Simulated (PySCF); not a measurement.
NMR problem set

Theory: GIAO PBE0/pcSseg-1 shieldings, geometry from GFN2-xTB, in PySCF (in vacuum, non-relativistic, averaged over atoms made equivalent by symmetry, fast rotation or ring inversion, one conformer).

Shifts are taken against calculated references (same method and geometry level): $^{1}$H, $^{13}$C vs TMS. Splittings of carbon signals by F and P are missing where no couplings were computed. Where no couplings were computed, multiplicities follow the n + 1 count of equivalent neighbours, and m marks all less simple cases (inequivalent or close neighbours, rings, F or P nearby). Shifts are as computed. Against solution values, carbons near 30 ppm lie about +3 ppm off and those near 130 ppm about +5 ppm. Of 1211 compounds with measured shifts, 218 miss one by over three times the rms of a fit or turn the order of signals round; such compounds aren't used in these exercises.

(1) C₇H₁₄O. $^{1}$H NMR (500 MHz, computed): δ 3.86 (m, 1H), 3.33 (s, 3H), 2.18 (m, 1H), 2.01 (m, 1H), 1.77 (m, 1H), 1.59 (m, 1H), 1.15 (d, 3H), 1.12 (d, 3H). $^{13}$C{$^{1}$H} NMR (computed): δ 75.0 (CH), 57.0 (CH3), 43.6 (CH), 34.5 (CH2), 31.5 (CH), 24.9 (CH3), 16.8 (CH3). Give a structure.

(2) C₄H₉NO₂Si₂. $^{1}$H NMR (400 MHz, computed): δ 8.11 (s, 1H), 5.14 (s, 2H), 5.04 (s, 3H), 4.61 (s, 3H). $^{13}$C{$^{1}$H} NMR (computed): δ 171.1 (C), 148.8 (CH), 136.5 (C), 64.3 (CH2). What is it?

(3) C₆H₉F. $^{1}$H NMR (600 MHz, computed): δ 5.75 (m, 1H), 5.33 (m, 1H), 5.06 (m, 1H), 2.00 (d, 3H), 1.90 (s, 3H). $^{13}$C{$^{1}$H} NMR (computed): δ 168.4 (C), 142.3 (C), 119.9 (CH2), 110.7 (CH), 21.3 (CH3), 13.2 (CH3). Identify the compound.

## Answers

(1) `[C@@H]1(C)[C@H](OC)C[C@H]1C`. Rings plus π bonds: 1 (1 ring in the answer). 7 carbon signals for 7 carbons: no two carbons are equivalent. Carbon types of the structure: 3 × CH, 1 × CH2, 3 × CH3, which accounts for all hydrogens. δC 75.0: sp3 CH bonded to O; deshielded by the electronegative neighbour. δC 57.0: methyl carbon bonded to O; pulled downfield by the heteroatom. δC 43.6, 31.5: sp3 CH in a ring; saturated and bonded to C and H only. δC 34.5: sp3 CH2 in a ring; a saturated carbon with 2 carbon neighbours and no heteroatom attached.

This is the structure that produced the data.

(2) `[SiH3]OCc1cnoc1[SiH3]`. Rings plus π bonds: 3 (1 ring in the answer). 4 carbon signals for 4 carbons: no two carbons are equivalent. Carbon types of the structure: 2 × C, 1 × CH, 1 × CH2, leaving 6 H on heteroatoms. δC 171.1: substituted aromatic carbon next to the ring oxygen. δC 148.8: aromatic CH next to a ring nitrogen; the adjacent pyridine-type nitrogen withdraws density from it. δC 136.5: substituted aromatic carbon. δC 64.3: sp3 CH2 bonded to O, on an aromatic ring; the inductive effect lowers its shielding.

This is the structure that produced the data.

(3) `C=C(C)/C(F)=C/C`. The formula gives 2 degrees of unsaturation (no ring in the answer). 6 carbon signals for 6 carbons: no two carbons are equivalent. Carbon types of the structure: 2 × C, 1 × CH, 1 × CH2, 2 × CH3, which accounts for all hydrogens. δC 168.4, 142.3: fully substituted alkene carbon. δC 119.9: terminal =CH2 carbon; as expected for a trigonal carbon in a double bond. δC 110.7: alkene CH; an sp2 carbon of a C=C bond. δH 5.06: hydrogen on an alkene CH; attached to an sp2 carbon and in the plane of the double bond.

The data come from this structure; uniqueness wasn't tested.

Run times: 3 timed runs behind this (PBE0/pcSseg-1 NMR shielding; inputs of 16 to 22 atoms) needed 36 to 71 s of wall time each, on one thread of Arm Neoverse V1 (where recorded). Some hosts were shared, so the times are rough.
